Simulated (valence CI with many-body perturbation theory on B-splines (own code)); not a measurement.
# E1 line list for Mc⁸³⁺

Level of theory: relativistic CI+MBPT: four valence electrons over a frozen Dirac-Fock core [Ar] 3d10, radial functions for each j: 11 s, 11 p, 9 d, 7 f, 5 g, 2 h, 1 i, with the one-electron correlation potential Σ1, the two-electron term Σ2, the three-electron term Σ3, Breit, model QED; selected CI, second order for the rest (own B-spline code, finite nucleus).

The last digits are not significant, and no measured levels were compared; by estimate large intervals hold to a few tenths of a per cent, small ones and those within an open d or f shell to about a per cent. The start configuration was taken from a lighter ion of the sequence.

Lines 51 to 100 of 238 in falling wavelength, among levels below 24911 × 10³ cm⁻¹, chosen from the strongest by gf and those to the six lowest levels. Wavelengths and rates use the calculated energies. Electric multipoles are in the length gauge, E1 and E2 with the static RPA response of the core. Weak lines are less certain than strong ones. Lines between different terms over intervals too small for the method are left out, as are lines whose strength nearly cancels. The highest levels of a list are the least certain.

Levels are named by their leading jj configuration (3d3/2^4 stands for four electrons in 3d with j = 3/2), which in mixed levels can hold well under half, so a name can repeat and another be missing. Letters in brackets count levels of one name in rising energy.

| λ vac (nm) | Upper | Lower | A (s⁻¹) | S (a.u.) with core polarisation | S without |
| --- | --- | --- | --- | --- | --- |
| 2.796 | (4s 4p1/2^2 4d5/2) J=2 | (4s^2 4p1/2 4d3/2) J=2 | 1.91e+09 | 1.03e-04 | 1.08e-04 |
| 2.544 | (4s 4p1/2 4p3/2 4d5/2) J=1 [a] | (4s 4p1/2 4p3/2^2) J=1 [b] | 4.14e+11 | 1.01e-02 | 1.05e-02 |
| 2.505 | (4s 4p1/2 4p3/2 4d5/2) J=2 [b] | (4s 4p1/2 4p3/2^2) J=2 [b] | 9.57e+11 | 3.71e-02 | 3.85e-02 |
| 2.502 | (4s 4p1/2 4p3/2 4d5/2) J=2 [b] | (4s 4p1/2 4p3/2^2) J=1 [a] | 2.71e+11 | 1.05e-02 | 1.09e-02 |
| 2.476 | (4s^2 4p3/2 4f5/2) J=3 | (4s^2 4p3/2 4d3/2) J=3 | 7.22e+11 | 3.79e-02 | 3.93e-02 |
| 2.467 | (4s 4p1/2 4p3/2 4d5/2) J=1 [b] | (4s 4p1/2 4p3/2^2) J=1 [b] | 5.09e+11 | 1.13e-02 | 1.17e-02 |
| 2.452 | (4s 4p1/2 4p3/2 4d5/2) J=1 [b] | (4s 4p1/2 4p3/2^2) J=2 [b] | 4.03e+11 | 8.78e-03 | 9.12e-03 |
| 2.444 | (4s 4p1/2 4p3/2 4d5/2) J=1 [a] | (4s 4p1/2 4p3/2^2) J=0 | 9.35e+11 | 2.02e-02 | 2.09e-02 |
| 2.443 | (4s 4p1/2^2 4d5/2) J=2 | (4s 4p1/2^2 4p3/2) J=1 | 2.15e+12 | 7.75e-02 | 8.03e-02 |
| 2.434 | (4s^2 4p1/2 4f5/2) J=2 | (4s^2 4p1/2 4d3/2) J=1 | 1.42e+12 | 5.05e-02 | 5.24e-02 |
| 2.432 | (4s^2 4p3/2 4d5/2) J=2 | (4s^2 4p3/2^2) J=2 | 1.81e+12 | 6.43e-02 | 6.67e-02 |
| 2.417 | (4s^2 4p1/2 4d5/2) J=2 | (4s^2 4p1/2 4p3/2) J=2 | 3.36e+11 | 1.17e-02 | 1.22e-02 |
| 2.414 | (4s^2 4p3/2 4f5/2) J=2 | (4s^2 4p3/2 4d3/2) J=2 | 1.45e+12 | 5.02e-02 | 5.21e-02 |
| 2.414 | (4s 4p1/2 4p3/2 4d5/2) J=3 [b] | (4s 4p1/2 4p3/2^2) J=3 | 1.74e+12 | 8.44e-02 | 8.76e-02 |
| 2.413 | (4s 4p1/2 4p3/2 4d5/2) J=2 [a] | (4s 4p1/2 4p3/2^2) J=2 [a] | 1.75e+12 | 6.08e-02 | 6.30e-02 |
| 2.411 | (4s 4p1/2 4p3/2 4d5/2) J=1 [c] | (4s 4p1/2 4p3/2^2) J=1 [b] | 6.67e+11 | 1.38e-02 | 1.44e-02 |
| 2.410 | (4s 4p1/2 4p3/2 4d5/2) J=0 | (4s 4p1/2 4p3/2^2) J=1 [b] | 2.57e+12 | 1.77e-02 | 1.84e-02 |
| 2.404 | (4s^2 4p1/2 4d5/2) J=3 | (4s^2 4p1/2 4p3/2) J=2 | 2.48e+12 | 1.19e-01 | 1.23e-01 |
| 2.400 | (4s 4p1/2 4p3/2 4d5/2) J=2 [c] | (4s 4p1/2 4p3/2^2) J=1 [b] | 5.91e+11 | 2.02e-02 | 2.09e-02 |
| 2.395 | (4s 4p1/2^2 4d5/2) J=3 | (4s 4p1/2^2 4p3/2) J=2 | 2.37e+12 | 1.13e-01 | 1.17e-01 |
| 2.394 | (4s 4p1/2 4p3/2 4d5/2) J=1 [c] | (4s 4p1/2 4p3/2^2) J=1 [a] | 2.17e+12 | 4.40e-02 | 4.57e-02 |
| 2.392 | (4s 4p1/2 4p3/2 4d5/2) J=4 [b] | (4s 4p1/2 4p3/2^2) J=3 | 1.36e+12 | 8.28e-02 | 8.58e-02 |
| 2.386 | (4s^2 4p3/2 4d5/2) J=1 | (4s^2 4p3/2^2) J=0 | 2.80e+12 | 5.62e-02 | 5.83e-02 |
| 2.385 | (4s 4p1/2 4p3/2 4d5/2) J=2 [c] | (4s 4p1/2 4p3/2^2) J=2 [b] | 4.91e+11 | 1.64e-02 | 1.71e-02 |
| 2.385 | (4s^2 4p1/2 4d5/2) J=2 | (4s^2 4p1/2 4p3/2) J=1 | 2.58e+12 | 8.64e-02 | 8.96e-02 |
| 2.383 | (4s 4p1/2 4p3/2 4d5/2) J=2 [c] | (4s 4p1/2 4p3/2^2) J=1 [a] | 1.53e+12 | 5.10e-02 | 5.29e-02 |
| 2.382 | (4s 4p1/2 4p3/2 4d5/2) J=2 [b] | (4s 4p1/2 4p3/2^2) J=3 | 5.04e+11 | 1.68e-02 | 1.75e-02 |
| 2.379 | (4s 4p1/2 4p3/2 4d5/2) J=2 [d] | (4s 4p1/2 4p3/2^2) J=1 [b] | 2.76e+12 | 9.15e-02 | 9.50e-02 |
| 2.378 | (4s 4p1/2 4p3/2 4d5/2) J=3 [d] | (4s 4p1/2 4p3/2^2) J=2 [b] | 4.00e+12 | 1.86e-01 | 1.93e-01 |
| 2.372 | (4s 4p1/2 4p3/2 4d5/2) J=1 [b] | (4s 4p1/2 4p3/2^2) J=0 | 1.55e+12 | 3.07e-02 | 3.19e-02 |
| 2.367 | (4s 4p1/2 4p3/2 4d5/2) J=3 [a] | (4s 4p1/2 4p3/2^2) J=2 [a] | 3.06e+12 | 1.40e-01 | 1.45e-01 |
| 2.365 | (4s 4p1/2 4p3/2 4d5/2) J=2 [d] | (4s 4p1/2 4p3/2^2) J=2 [b] | 4.55e+11 | 1.48e-02 | 1.54e-02 |
| 2.362 | (4s 4p1/2 4p3/2 4d5/2) J=2 [d] | (4s 4p1/2 4p3/2^2) J=1 [a] | 1.40e+12 | 4.55e-02 | 4.72e-02 |
| 2.345 | (4s 4p1/2^2 4f5/2) J=3 | (4s 4p1/2^2 4d3/2) J=2 | 1.77e+12 | 7.87e-02 | 8.16e-02 |
| 2.342 | (4s^2 4p3/2 4d5/2) J=3 | (4s^2 4p3/2^2) J=2 | 4.89e+12 | 2.17e-01 | 2.25e-01 |
| 2.342 | (4s 4p1/2 4p3/2 4d5/2) J=4 [c] | (4s 4p1/2 4p3/2^2) J=3 | 2.73e+12 | 1.56e-01 | 1.62e-01 |
| 2.333 | (4s 4p1/2 4p3/2 4d5/2) J=3 [b] | (4s 4p1/2 4p3/2^2) J=2 [a] | 6.35e+11 | 2.78e-02 | 2.89e-02 |
| 2.328 | (4s 4p1/2^2 4d5/2) J=2 | (4s 4p1/2^2 4p3/2) J=2 | 3.32e+11 | 1.03e-02 | 1.07e-02 |
| 2.328 | (4s^2 4p1/2 4f5/2) J=3 | (4s^2 4p1/2 4d3/2) J=2 | 1.83e+12 | 7.99e-02 | 8.29e-02 |
| 2.325 | (4s 4p1/2^2 4f5/2) J=2 | (4s 4p1/2^2 4d3/2) J=1 | 1.82e+12 | 5.64e-02 | 5.85e-02 |
| 2.282 | (4s 4p1/2 4p3/2 4d5/2) J=3 [c] | (4s 4p1/2 4p3/2^2) J=2 [a] | 8.77e+11 | 3.60e-02 | 3.73e-02 |
| 2.272 | (4s^2 4p1/2 4f5/2) J=2 | (4s^2 4p1/2 4d3/2) J=2 | 2.49e+11 | 7.20e-03 | 7.48e-03 |
| 2.267 | (4s 4p1/2 4p3/2 4d5/2) J=3 [d] | (4s 4p1/2 4p3/2^2) J=3 | 2.26e+11 | 9.09e-03 | 9.45e-03 |
| 2.033 | (4s^2 4p1/2 4f5/2) J=2 | (4s 4p1/2^2 4p3/2) J=1 | 8.52e+10 | 1.77e-03 | 1.84e-03 |
| 1.995 | (4s^2 4p1/2 4f5/2) J=3 | (4s 4p1/2^2 4p3/2) J=2 | 7.92e+08 | 2.17e-05 | 2.26e-05 |
| 1.790 | (4s^2 4p1/2 4f7/2) J=3 | (4s 4p1/2^2 4p3/2) J=2 | 4.05e+09 | 8.03e-05 | 8.32e-05 |
| 1.509 | (4s^2 4p3/2^2) J=2 | (4s^2 4p1/2 4d3/2) J=2 | 2.95e+09 | 2.50e-05 | 2.62e-05 |
| 1.400 | (4s^2 4p3/2^2) J=2 | (4s 4p1/2^2 4p3/2) J=1 | 1.88e+10 | 1.27e-04 | 1.32e-04 |
| 1.374 | (4s^2 4p3/2^2) J=0 | (4s 4p1/2^2 4p3/2) J=1 | 1.73e+10 | 2.21e-05 | 2.31e-05 |
| 1.361 | (4s^2 4p3/2^2) J=2 | (4s 4p1/2^2 4p3/2) J=2 | 7.86e+09 | 4.89e-05 | 5.08e-05 |

The run behind this took 6 min (wall time) on one thread of Intel Xeon Platinum 8488C (Sapphire Rapids). The host was shared with other jobs, which can slow a run.
